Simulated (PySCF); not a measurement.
Removing the step error of a finite difference

System: C3H8NO (SMILES CN(C)C=[OH+]), charge +1, singlet, at a GFN2-xTB geometry, atoms displaced at random by about 0.03 Å a coordinate. Level: HF/6-31G, gradient (PySCF). Sums are taken with unrounded values, so a last digit can differ.

Central differences of the energy along y of atom 13 gave a gradient component of 0.018488 Eh/bohr at step 0.05 and 0.019280 Eh/bohr at step 0.2 (atomic units).

Problem. Extrapolate to zero step.

Solution. The leading error of a symmetric difference goes as h², so A(h) = A0 + c h². Then c = (0.019280 - (0.018488))/(0.2² - 0.05²) = 0.0211 (atomic units) and A0 = 0.018488 - c × 0.05² = 0.018435 Eh/bohr. The analytic value from the same program and level is 0.018434 Eh/bohr: the smaller step missed it by 0.000054, the extrapolation by 0.000001.
